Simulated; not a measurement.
Consider the redistribution: `FCO[SiH2]BCl` + `O[SiH3]` → `[SiH3]BCl` + `O[SiH2]OCF`.

Calculated with an electronic-structure code (gas phase, PBE0-D4/def2-TZVP geometries, no zero-point term in ΔE). CCSD(T)/CBS is the MP2 limit (def2-TZVPP, def2-QZVPP) plus CCSD(T) − MP2 in def2-TZVPP, frozen cores. This one scheme is used for every species. DFT in def2-TZVPP. One conformer a species, not always the lowest.

| level | ΔE (kJ/mol) |
| --- | --- |
| PBE-D4 | -27.6 |
| r2SCAN-D4 | -27.9 |
| PBE0-D4 | -27.8 |
| ωB97M-V | -27.0 |
| PBE0 | -28.6 |
| HF/def2-TZVPP | -25.6 |
| MP2/def2-QZVPP | -26.3 |
| MP2/CBS(def2) | -26.0 |

Task: What does CCSD(T)/CBS give? (Best estimate.)

Result: The calculation gave: -26.9 kJ/mol. The listed levels differ from it by -0.7, -1.0, -0.9, -0.1, -1.7, 1.3, 0.6, 0.9 kJ/mol.

Largest T1 diagnostic among the species: 0.014.

CCSD(T)/CBS has its own doubt, a few kJ/mol and more with outer-core shells, so smaller differences from it don't rank the levels.

Wall-clock times of runs on species here: PBE0-D4/def2-TZVP relaxation (4 runs), 6 s to 4.4 min each. They ran on 2 to 4 threads of various AMD EPYC, Arm Neoverse and Intel Xeon processors (where recorded). Some shared hosts; development build.
